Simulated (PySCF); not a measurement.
Species: C7H10N2.
SMILES: `CN(C)C1=CC=CN=C1`

All values: PBE0/pcSseg-1 (PySCF, non-relativistic), on one gas-phase PBE0-D3(BJ)/def2-SVP geometry that isn't relaxed in the solvent. The solvent is an IEF-PCM continuum (cavity from Bondi-type radii × 1.2). Specific hydrogen bonds and non-electrostatic terms are outside this model.

```json
{"run": "gas", "E − E(gas) (kJ/mol)": "0.00", "HOMO (eV)": "-5.78", "HOMO–LUMO gap (eV)": "5.35", "dipole (D)": "3.90"}
{"run": "P", "E − E(gas) (kJ/mol)": "-28.77", "HOMO (eV)": "-5.77", "HOMO–LUMO gap (eV)": "5.14", "dipole (D)": "5.31"}
{"run": "Q", "E − E(gas) (kJ/mol)": "-20.52", "HOMO (eV)": "-5.75", "HOMO–LUMO gap (eV)": "5.20", "dipole (D)": "4.91"}
{"run": "R", "E − E(gas) (kJ/mol)": "-29.56", "HOMO (eV)": "-5.77", "HOMO–LUMO gap (eV)": "5.13", "dipole (D)": "5.35"}
```

Task: The runs were made in acetonitrile, chloroform and water. Which run belongs to which solvent?

Result: P = acetonitrile, Q = chloroform, R = water. The dielectric constants are 4.711 (chloroform), 35.69 (acetonitrile), 78.36 (water), and the energy falls further as ε rises. In this model the ground state sees the solvent through ε alone.

Task: How constant is the ratio of the lowering to (ε − 1)/(2ε + 1)?

Result: 
| solvent | (ε − 1)/(2ε + 1) | E − E(gas) (kJ/mol) | ratio (kJ/mol) | polarisation term (kJ/mol) |
| --- | --- | --- | --- | --- |
| chloroform | 0.356 | -20.52 | -57.6 | -23.67 |
| acetonitrile | 0.479 | -28.77 | -60.0 | -35.02 |
| water | 0.490 | -29.56 | -60.3 | -36.16 |

The ratio changes by +4.6 % in size from chloroform to water. The polarisation term is half the interaction of the solute with the induced surface charges.

The values belong to the conformer `[CH3:1][N:2]([CH3:3])[c:4]1[cH:5][cH:6][cH:7][n:8][cH:9]1`: C1–N2–C4–C5 -4°.

Timing: 4 timed runs behind this (PBE0/pcSseg-1 NMR shielding; inputs of 19 atoms) took 35 to 53 s of wall time each, on one thread (processor not recorded).
